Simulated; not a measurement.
Reactions of CH6ClFGeSi, SMILES `C[Si](F)(Cl)[GeH3]`.

Computed with an electronic-structure code on PBE0-D4/def2-TZVP structures; ΔE is electronic, products minus reactants. CBS: MP2 limit from def2 TZ/QZ plus the TZ coupled-cluster correction, frozen cores. This one scheme is used for every species. Functionals use def2-TZVPP. For Br, Ga, Ge outer-core shells are correlated without core-valence functions, which leaves a few kJ/mol of doubt a bond. Scalar relativity is left out up to krypton. Each species was taken in one conformer, which may not be the lowest.

```tsv
reaction	B2PLYP (kJ/mol)	r2SCAN-D4 (kJ/mol)
`C[Si](F)(Cl)[GeH3]` + `C=C(F)Br` → `C[Si](F)(Cl)Br` + `C=[C](F)[GeH3]`	-129	-124
`C[Si](F)(Cl)[GeH3]` + `C=[C](Cl)[GeH3]` → `F[Si](Cl)(Cl)[GeH3]` + `C=[C](C)[GeH3]`	-109	-107
`C[Si](F)(Cl)[GeH3]` + `BCCBr` → `[GeH3][CH2]CBr` + `B[Si](C)(F)Cl`	52	56
`C[Si](F)(Cl)[GeH3]` + `CSS` → `CS[S][GeH3]` + `C[SiH](F)Cl`	-40	-35
`C[Si](F)(Cl)[GeH3]` + `[OH][GaH][F]` → `[F][GaH][O][GeH3]` + `C[SiH](F)Cl`	-33	-22
`C[Si](F)(Cl)[GeH3]` + `S[CH2][ZnH]` → `C[SiH](Cl)[GeH3]` + `[F][Zn][CH2]S`	58	62
`C[Si](F)(Cl)[GeH3]` + HCl → `C[Si](Cl)(Cl)[GeH3]` + H–F	44	41
`C[Si](F)(Cl)[GeH3]` + H₂ → `C[SiH](F)[GeH3]` + HCl	88	99
`C[Si](F)(Cl)[GeH3]` + ethanol → `CCO[Si](C)(F)Cl` + GeH₄	-118	-115
`C[Si](F)(Cl)[GeH3]` → `F[Si]Cl` + `[CH3][GeH3]`	168	200
```

Give the CCSD(T)/CBS values in the same order. (An estimate is asked.)

The calculation gave: -134, -111, 51, -38, -26, 54, 35, 93, -115, 182 kJ/mol.

Largest T1 diagnostic: 0.016, for `[F][Zn][CH2]S`.

Wall times of runs on species here (2 to 15 atoms): PBE0-D4/def2-TZVPP single point (28 runs), 0.05 to 7 s each on 2 to 4 threads, plus one NVIDIA H100 GPU for one of the runs; PBE0-D4/def2-TZVP vibrational analysis (23 runs), 0.15 s to 4.3 min each on 2 to 4 threads. They ran on various AMD EPYC, Arm Neoverse and Intel Xeon processors (where recorded). Some hosts and some GPUs were shared with other jobs. The program was a development build.
